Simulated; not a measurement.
All-electron atom: neutral titanium in [Ar] 3d2 4s2 (the NIST ground configuration).

Method: scalar-relativistic Kohn-Sham, LDA (Slater exchange, Perdew-Zunger correlation), spin-polarised, spherical densities, point nucleus; open shells are filled with parallel spins first; computed with a radial shooting solver on a logarithmic mesh with Libxc functionals.

Energy parts (Ry):
total: -1703.49283
kinetic: 1716.87728
electron-nucleus: -4053.95411
Hartree: 713.72161
exchange-correlation: -80.13762

Orbitals (lengths in bohr, moments of r in powers of bohr):
orbital  occ.  eigenvalue (Ry)      <r>      <r^4>
1s down     1        -356.8983  0.06973  0.0001100
1s up       1        -356.8981  0.06973  0.0001100
2s up       1        -39.35806   0.3260    0.02785
2s down     1        -39.31613   0.3258    0.02775
2p up       3        -32.62920   0.2905    0.02238
2p down     3        -32.59634   0.2902    0.02227
3s up       1         -4.61800    1.009      2.255
3s down     1         -4.50097    1.010      2.270
3p up       3         -2.89215    1.087      3.451
3p down     3         -2.77717    1.090      3.508
3d up       2         -0.36504    1.582      32.78
4s up       1         -0.35225    3.431      306.9
4s down     1         -0.31811    3.569      362.9
3d down     0         -0.26671    1.683      48.79
4p up       0         -0.11993    4.680       1197
4p down     0         -0.10441    4.929       1481
5s up       0         -0.00521    14.35     172900
5s down     0         -0.00360    16.02     307600

The highest occupied level is 4s down at -4.328 eV. For comparison, the ionisation energy in NIST's Atomic Spectra Database is 6.828 eV (measured). In exact Kohn-Sham theory the highest level is minus the ionisation energy, but local and semilocal functionals leave it too shallow, through self-interaction and a potential that decays too fast; potentials with the right tail come closer.

The calculation behind this took 0.17 s of wall time on one thread (processor not recorded).
